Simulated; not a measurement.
Species: C₂, net charge -2, singlet state. 
Structure (B3LYP-D3(BJ)/def2-TZVP minimum search):
SMILES: [C][C-2]
```xyz
2

C      0.0000     0.0000    -0.6347
C      0.0000     0.0000     0.6347
```
Charge -2, spin multiplicity 1.

Property: vertical ionisation energy (to the doublet state of charge -1; each state is the SCF solution reached for its spin; for the doublet the Hartree-Fock reference is unstable and T1 is 0.026; for the singlet T1 is 0.035), in eV. Correlated levels leave the core frozen unless marked. UHF or UKS for open shells. Spin-orbit coupling is left out. No relativistic terms. Anions need diffuse functions: aug- sets have them; def2-D sets add few. The free dianion is unbound, hence the negative values: only the finite basis holds its extra electron, so the numbers are specific to each basis and would shift with more diffuse functions.

```csv
level,program,vertical ionisation energy (eV)
r2SCAN/def2-TZVPD,unnamed code,-4.13
CAM-B3LYP/def2-TZVPD,unnamed code,-3.90
wB97M-V/def2-TZVPD,unnamed code,___
CCSD/aug-cc-pVTZ,unnamed code,-3.72
```

### Question
What belongs in the gaps?

### Answer

- wB97M-V/def2-TZVPD, vertical ionisation energy (eV): -3.80
